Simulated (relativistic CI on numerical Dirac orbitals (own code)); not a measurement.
Radial Dirac CI calculation of Th¹⁹⁺: levels, rates and radial parameters.

Command:

```sh
python run_levels.py task.json out
```

Input:

```
atom Th  Z=90  charge=19  electrons=71
nucleus A=232  rms_radius_fm=5.7848
hamiltonian dirac-coulomb  breit=on  qed=on  c_scale=1
orbitals kli  potential=per-configuration
slater_scale 1
correlation none
mixing on
configurations
  [Xe] 4f14 5d3
  [Xe] 4f14 5d2 5f
  [Kr] 4d10 4f14 5s2 5p5 5d4
  [Xe] 4f14 5d2 6s
  [Xe] 4f14 5d 5f2
  [Kr] 4d10 4f14 5s2 5p4 5d5
  [Xe] 4f14 5d2 5g
  [Kr] 4d10 4f14 5s 5p6 5d4
  [Xe] 4f14 5d2 6p
  [Kr] 4d10 4f14 5s2 5p5 5d3 5f
  [Xe] 4f14 5d 6s2
  [Xe] 4f14 5d 5f 6s
  [Xe] 4f14 5d 6s 6p
  [Xe] 4f14 5d2 6d
  [Xe] 4f14 5d 5g2
  [Xe] 4f14 5d 5f 6p
  [Kr] 4d10 4f14 5p6 5d5
  [Kr] 4d10 4f14 5s2 5p5 5d3 5g
  [Kr] 4d10 4f14 5s 5p6 5d3 5f
  [Xe] 4f14 5d 6p2
  [Kr] 4d10 4f14 5s2 5p5 5d3 6s
  [Xe] 4f14 5d2 7s
  [Xe] 4f14 5d 5g 6s
  [Kr] 4d10 4f14 5s2 5p5 5d2 6s2
  [Xe] 4f14 5d2 6f
  [Xe] 4f14 5d 5f 5g
  [Kr] 4d10 4f14 5s2 5p5 5d2 5f 6s
  [Kr] 4d10 4f14 5s 5p5 5d5
  [Kr] 4d10 4f14 5s2 5p4 5d4 6s
  [Xe] 4f14 5d2 7p
  [Kr] 4d10 4f14 5s 5p6 5d3 5g
  [Kr] 4d10 4f14 5s2 5p5 5d3 6p
  [Xe] 4f12 5d5
  [Kr] 4d10 4f14 5s2 5p5 5d2 5f2
  [Xe] 4f14 5d 5g 6p
  [Xe] 4f14 5d2 7d
  [Xe] 4f13 5d4
  [Kr] 4d10 4f14 5s2 5p5 5d2 6p2
  [Xe] 4f14 5d2 8s
  [Kr] 4d10 4f14 5s2 5p5 5d3 6d
end
```

Hardware: one thread of Neoverse-V2, on a shared host. Rates were computed among at most 500 levels.

(1) How large is the problem, and how long does it take?

## Answers

(1) 15483 determinants at the lowest M give 15483 levels; 334 SCF iterations in all; about 29 s of CPU and 0.91 GiB at the peak.
